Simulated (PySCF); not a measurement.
How the electrostatic solvation energy scales with the dielectric constant

System: C₃H₇AlO₂ (SMILES [CH3][AlH][O]C(C)=O), singlet, at the geometry of the source list. Level: PBE0/6-31G (PySCF). Sums are taken with unrounded values, so a last digit can differ.

IEF-PCM at a fixed geometry gives E(solvent) - E(gas) = -8.81 kcal/mol in dimethylsulfoxide (ε = 46.826). Other solvents: acetonitrile (ε = 35.688), 2-propanol (ε = 19.264), tetrahydrofuran (ε = 7.4257), toluene (ε = 2.3741).

### Question
Estimate the other solvents by scaling with f(ε) = (ε - 1)/(2ε + 1) (Onsager, for a dipole).

### Answer
f = 0.4842 for dimethylsulfoxide; each estimate is -8.81 × f(ε)/0.4842.
| solvent | f(ε) | estimate (kcal/mol) | IEF-PCM run (kcal/mol) |
|---|---|---|---|
| acetonitrile | 0.4793 | -8.72 | -8.71 |
| 2-propanol | 0.4621 | -8.41 | -8.38 |
| tetrahydrofuran | 0.4054 | -7.38 | -7.28 |
| toluene | 0.2390 | -4.35 | -4.20 |
The scaling leaves out higher multipoles, the cavity's shape and the solute's polarisation. Cavity and dispersion terms are in neither column.
